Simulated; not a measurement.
Consider the redistribution: `S[SiH2]CCl` + `C[SiH](Cl)CN` → `NC[SiH2]S` + `C[SiH](Cl)CCl`.

Program: an electronic-structure code. Geometries: PBE0-D4/def2-TZVP. ΔE: electronic, gas phase. CCSD(T)/CBS adds triple-zeta CCSD(T) − MP2 to the extrapolated MP2 energy (def2 sets, frozen cores). One conformer a species, not always the lowest.

| level | ΔE (eV) |
| --- | --- |
| HF/def2-QZVPP | -0.01 |
| MP2/def2-QZVPP | 0.00 |

Question: What does CCSD(T)/CBS give? (Best estimate.)

Answer: Computed: 0.00 eV. The listed levels differ from it by -0.01, 0.00 eV.

Largest T1 diagnostic among the species: 0.010.

CCSD(T)/CBS has its own doubt, a few kJ/mol and more with outer-core shells, so smaller differences from it don't rank the levels.

Wall-clock time of a run on species here: PBE0-D4/def2-TZVP vibrational analysis, 2.1 min. It ran on 2 threads of Intel Xeon Platinum 8488C. Shared host; development build.
